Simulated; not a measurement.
All-electron atom: Pb3+ in [Kr] 4d10 4f14 5s2 5p5 5d10 6s2 (not the ground configuration). All-electron calculation, scalar-relativistic Kohn-Sham, MS2 meta-GGA, spin-unpolarised, spherical densities, finite nucleus; meta-GGA in the generalised Kohn-Sham scheme; Fermi nuclear charge, rms radius 5.5012 fm. Program: a radial shooting solver on a logarithmic mesh with Libxc functionals.

Normalised radial functions P(r) = r R(r), r in bohr:

```
   r/bohr * 4p (the largest magnitude, 1.75, reaches the edge; | marks zero)
0.0007063                             *
 0.001105                             *
 0.001716                             *
 0.002665                             |*
 0.004138                             |*
 0.006425                             | *
 0.009977                             |   *
  0.01549                             |      *
  0.02425                             |         *
  0.03765                             |          *
  0.05845                             |    *
  0.09076                    *        |
   0.1409             *               |
   0.2188                             |  *
   0.3398                             |                          *
   0.5318                             |                   *
   0.8257                             |    *
    1.282                             *
    1.991                             *
    3.091                             *
    4.799                             *
```

4p: eigenvalue -686.34 eV, 2 radial nodes at r = 0.0702, 0.209 bohr, <r> = 0.409 bohr, 90 % of the charge inside 0.593 bohr.

The run behind this took 0.16 s of wall time on one thread (processor not recorded).
